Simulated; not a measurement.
CH7B3O (relaxed from a model of B3H7(CO), whose bonding it doesn't keep). The state is a triplet with charge 0. Geometry PBE0-D4/def2-SVP, that of the neutral singlet; atoms count from 1.

Cartesian coordinates in Å:
```
B 0.5911 0.0085 1.0233
B -0.9477 0.5870 0.3893
H -0.1282 1.0892 1.3036
B -0.0546 -0.7294 -0.5310
C 0.6715 -0.0536 -1.6962
O 1.2061 0.4482 -2.5541
H 0.6008 -1.7118 -0.2387
H 0.5355 -0.7464 1.9618
H 1.6690 0.4878 0.7410
H -1.9414 0.1838 0.9404
H -1.0623 1.5145 -0.3842
H -1.1399 -1.0779 -0.9551
```

At PBE0-D4/def2-TZVP a singlet of charge 0 lies 5.92 eV below the triplet at the same geometry.

(1) Estimate the Mulliken populations from the PBE0/def2-TZVP orbitals of the program.

(2) Where does the spin sit?

(3) And the Mayer bond orders between bonded heavy atoms (over 0.3)?

Answers

(1) 
```
atom  charge (e)  spin (α − β)
  B1       -0.20          0.17
  B2       -0.20          0.18
  H3        0.21          0.16
  B4       -0.27          0.35
  C5        0.05          0.59
  O6       -0.09          0.32
  H7        0.15          0.12
  H8        0.04          0.00
  H9        0.06          0.01
 H10        0.04          0.00
 H11        0.06          0.01
 H12        0.15          0.10
```
Mulliken values and Mayer orders depend strongly on the basis.

(2) Summed by element: B 0.69, H 0.40, C 0.59, O 0.32, of 2 unpaired in all. Largest on single atoms: C5 0.59, B4 0.35, O6 0.32.

(3) B1–B2 0.54 (1.76 Å); B1–B4 0.43 (1.84 Å); B2–B4 0.42 (1.84 Å); B4–C5 1.27 (1.53 Å); C5–O6 2.14 (1.13 Å).
